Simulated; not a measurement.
Compare A (`[SiH3]N[CH2][GeH3]`) with its isomer B (`[NH2][GeH2][CH2][SiH3]`).

Calculated with an electronic-structure code (gas phase, PBE0-D4/def2-TZVP geometries, no zero-point term in ΔE). CCSD(T)/CBS adds triple-zeta CCSD(T) − MP2 to the extrapolated MP2 energy (def2 sets, frozen cores). Functionals use def2-TZVPP. B3LYP here is the variant with VWN-RPA as its local correlation; programs differ in this. For Ge outer-core shells are correlated without core-valence functions, which leaves a few kJ/mol of doubt a bond. Scalar relativity is left out up to krypton. Each species was taken in one conformer, which may not be the lowest.

**Question.** Which isomer does CCSD(T)/CBS put lower? Give the gap. (Estimate.)

**Answer.** The calculation gave: B, by 56.3 kJ/mol.

**Question.** Give E(B) − E(A) in kJ/mol with CCSD(T)/def2-TZVPP, B3LYP, B3LYP-D4, PBE0-D4, ωB97M-V, B2PLYP, HF/def2-TZVPP. (An estimate is asked.)

**Answer.** Computed: CCSD(T)/def2-TZVPP -57.1, B3LYP -44.3, B3LYP-D4 -47.0, PBE0-D4 -52.6, ωB97M-V -53.6, B2PLYP -50.7, HF/def2-TZVPP -46.4. None reverses the order clearly.

Largest T1 diagnostic: 0.011.

In def2-TZVPP, CCSD(T) changes the Hartree–Fock value by −10.7 kJ/mol (the triples alone add −1.6 kJ/mol) and MP2 changes it by −14.8 kJ/mol.

Wall times of runs on species here (13 atoms): PBE0-D4/def2-TZVPP single point (2 runs), 4.4 s each; B3LYP-D4/def2-TZVPP single point (2 runs), 7 s each; PBE0-D4/def2-TZVP relaxation (2 runs), 48 to 52 s each; CCSD(T)/def2-TZVPP single point (2 runs), 5.2 to 5.3 min each. They ran on 4 threads of Arm Neoverse V1. The hosts were shared, so the times are rough. The program was a development build.
